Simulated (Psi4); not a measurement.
The Psi4 input:
```
memory 2 GB

molecule mol {
0 3
  C     0.003869    0.000665    0.101501
  H     0.000461    0.979088   -0.311393
  H    -0.051221   -1.966824   -0.696723
}

set basis 6-31g*
set reference uks

energy('r2scan')
print_variables()
```

**Question.** Predict the total energy from R2SCAN/6-31G* in Psi4.

**Answer.** -38.973756 Ha

**Question.** What is the computed number of basis functions (R2SCAN/6-31G*)?

**Answer.** 19

These values belong to the state on which the SCF converged, which isn't shown to be the lowest.
